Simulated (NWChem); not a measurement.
# C$_{3}$H$_{3}$FO; SMILES FC1OCC=1

```xyz
8

F     -0.0614    -1.7629     0.0000
C      0.0890    -0.4573     0.0000
C      1.0794     0.4391     0.0000
C     -0.0353     1.4650     0.0000
O     -1.0176     0.3391     0.0000
H      2.1555     0.4484     0.0000
H     -0.1775     2.0626    -0.9037
H     -0.1775     2.0626     0.9037
```
Atoms are numbered in this order, from 1.

Results from NWChem. Pople sets run with spherical d functions. All runs use the structure optimised with B3LYP/6-31G* (spherical d). B3LYP is NWChem's, with the RPA form of VWN correlation. Field at 589 nm.

For level B3LYP/6-31G*:

```yaml
isotropic polarisability (bohr³): 31.3
anisotropy (bohr³): 17.0
```

Problem. How do the values read with level B3LYP/aug-cc-pVDZ instead?

Solution. 
| Quantity | Result |
|---|---|
| isotropic polarisability (bohr³) | 40.7 |
| anisotropy (bohr³) | 14.1 |
